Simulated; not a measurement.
The same substitution along the group B, Al, Ga, In.

Gas-phase electronic energies from the program, PBE0-D4/def2-TZVP geometries. CCSD(T)/CBS is the MP2 limit (def2-TZVPP, def2-QZVPP) plus CCSD(T) − MP2 in def2-TZVPP, frozen cores. This one scheme is used for every species. Functionals use def2-TZVPP. def2 core potentials past Kr. For Ga, In, Li outer-core shells are correlated without core-valence functions, which leaves a few kJ/mol of doubt a bond. Scalar relativity is left out up to krypton. Each species was taken in one conformer, which may not be the lowest.

| reaction | r2SCAN-D4 (eV) | CCSD(T)/CBS(def2) (eV) |
| --- | --- | --- |
| `COB(O)S` + `[Li][OH]` → `[Li][O]C` + `OB(O)S` | 0.06 | 0.12 |
| `C[O][Al]([OH])[SH]` + `[Li][OH]` → `[Li][O]C` + `[OH][Al]([OH])[SH]` | -0.10 | -0.06 |
| `C[O][Ga]([OH])[SH]` + `[Li][OH]` → `[Li][O]C` + `[OH][Ga]([OH])[SH]` | -0.08 | -0.03 |
| `C[O][In]([OH])[SH]` + `[Li][OH]` → `[Li][O]C` + `[OH][In]([OH])[SH]` | -0.12 | -0.06 |

Largest T1 diagnostic: 0.016, for `[OH][In]([OH])[SH]`.

Wall times of runs on species here (3 to 10 atoms): PBE0-D4/def2-TZVPP single point (10 runs), 0.51 to 6.5 s each; PBE0-D4/def2-TZVP vibrational analysis (5 runs), 5.5 s to 2.3 min each. They ran on 2 to 4 threads of various AMD EPYC and Arm Neoverse processors (where recorded). Some hosts were shared, and the program was a development build.
